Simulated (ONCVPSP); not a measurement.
Hardness and transferability of assorted potentials

Generated with ld1.x 7.5 (TM, RRKJ, ultrasoft, PAW), atompaw 4.2 or ONCVPSP 4.0.1. The cutoff is in Ry: for ld1.x and atompaw files where the sum of valence levels is converged to 10 mRy in a Bessel basis, for ONCV files where the hardest occupied wave has 1 mHa per electron of residual kinetic energy. The error is the largest all-electron minus pseudo excitation energy over each file’s own test configurations (ionisations up to +4, promotions, holes and added fractions of an electron), all of which were solved. The labels leave out finer settings (local radius, basis sizes, second energies), which also bear on the numbers. Spin-polarised tests are not counted. The rows are a selection from randomly drawn settings: files with unsolved tests, undetermined cutoffs or missed reference levels are left out.

A true bound ghost makes a file unfit for plane-wave use even where its test errors are small: the radial tests pick states by their node count and pass the ghost by.

```csv
element,potential,cutoff (Ry),largest error (meV),bound ghosts
Rb,"ONCV, LDA (Perdew-Zunger), scalar-relativistic, rc 1.95/3.34/1.75 (spd), local d, core correction yes, reference 4s2 4p6 5s1, qcut 5.9/7.2/4.8, projectors 3/2/0",25,-51,none
Sr,"ONCV, PBEsol, scalar-relativistic, rc 1.85/2.55/2.20 (spd), local smoothed, core correction yes, reference 4s2 4p6 5s2, qcut 6.1/4.8/3.9, projectors 2/2/2",28,-47,none
Cs,"ONCV, PBE, scalar-relativistic, rc 2.65/1.90/4.00 (spd), local smoothed, core correction yes, reference 5s2 5p6 5d0.5 6s0.5, qcut 3.5/3.9/2.4, projectors 2/2/3",40,+1.1,s
Pt,"ONCV, PBE, non-relativistic, rc 1.55/1.65/1.55/1.90 (spdf), local d, core correction yes, reference 5s2 5p6 5d9 6s1, qcut 9.1/8.6/10.5/5, projectors 2/2/0/1",55,-11,none
Rn,"ONCV, PBE, scalar-relativistic, rc 1.15/1.55/1.45 (spd), local smoothed, core correction yes, reference 5s2 5p6 5d10 6s2 6p6, qcut 11.2/8.9/10.4, projectors 2/2/1",95,-209,none
Am,"ONCV, Wu-Cohen, scalar-relativistic, rc 1.95/2.50/4.00 (spd), local smoothed, core correction no, reference 6s2 6p6 6d1, qcut 5.3/6.1/4.2, projectors 2/3/3",24,+85,none
```

Task: Fill in the row for F: ONCV, PBE, scalar-relativistic, rc 0.75/1.60/1.30 (spd), local smoothed, core correction yes, reference 2s2 2p4.5, qcut 6.8/10.7/8.8, projectors 2/2/3.

Result: cutoff 606 Ry, largest error +1257 meV, bound ghosts: none.

Task: Fill in the row for Hf: ONCV, PBE, scalar-relativistic, rc 1.80/1.45/1.95/0.95 (spdf), local smoothed, core correction yes, reference 4f14 5s2 5p6 5d2.5 6s1.5, qcut 6.4/6.8/4.9/18.7, projectors 2/2/1/2.

Result: cutoff 296 Ry, largest error -55 meV, bound ghosts: none.

Run times: 8 timed runs behind this needed 3.2 to 10 s of wall time each (median 5 s), on one thread (processor not recorded).
